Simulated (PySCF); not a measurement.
# At³⁺ (astatine, charge +3): PBE calculation

Configuration: [Xe] 4f14 5d10 6s2 6p2, high-spin 3P determinant. All numbers are calculated (PySCF 2.14, scalar relativity by spin-free X2C-1e, in aug-cc-pVTZ-DK3 (9s8p6d3f, 84 functions)).

* Total energy: -22869.22 hartree
* One-electron energy: -31123.15 hartree
* Hartree (Coulomb) energy: 8675.13 hartree
* Exchange-correlation energy: -421.19 hartree
* ⟨S²⟩: 2.0010
* ⟨L²⟩: 2.003
* Sum of ⟨r⟩: 42.61 bohr
* Sum of ⟨r²⟩: 46.66 bohr²
* Traceless quadrupole moment −½Σ⟨3z² − r²⟩ along its main axis: 2.16 e·bohr²
* Langevin diamagnetic susceptibility: -37.0 ×10⁻⁶ cm³/mol
* Time after the integrals: of the order of 5 core-seconds

```tsv
shell	electrons	mean orbital energy (hartree)	spread (hartree)	rms radius, mean of both spins (bohr)
1s α	1	-3508.77087	0	0.0172
1s β	1	-3508.76905	0	0.0172
2s α	1	-636.97012	0	0.0694
2s β	1	-636.96948	0	0.0694
2p α	3	-545.38852	0.00169	0.0644
2p β	3	-545.38722	0.00285	0.0644
3s α	1	-156.29100	0	0.177
3s β	1	-156.28991	0	0.177
3p α	3	-130.14282	0.00504	0.181
3p β	3	-130.14157	0.00606	0.181
3d α	5	-103.19055	0.00443	0.165
3d β	5	-103.18945	0.00534	0.165
4s α	1	-37.64642	0	0.386
4s β	1	-37.64463	0	0.386
4p α	3	-29.02034	0.01153	0.413
4p β	3	-29.01844	0.01307	0.413
4d α	5	-19.00173	0.01142	0.436
4d β	5	-18.99961	0.01307	0.436
4f α	7	-8.23146	0.01215	0.454
4f β	7	-8.22909	0.01408	0.454
5s α	1	-7.92623	0	0.837
5s β	1	-7.92112	0	0.837
5p α	3	-5.42258	0.02500	0.947
5p β	3	-5.41715	0.02935	0.947
5d α	5	-2.55645	0.02578	1.19
5d β	5	-2.54365	0.03484	1.19
6s α	1	-1.75500	0	1.96
6s β	1	-1.69930	0	1.96
6p α	2	-1.21493	0	2.38
```

Spin-orbit coupling is strong in this species (close to jj coupling), so the high-spin LS determinant is a model state, not a physical level.

Densities and radii are taken from the X2C orbitals without a picture-change correction, which distorts them close to the nucleus.
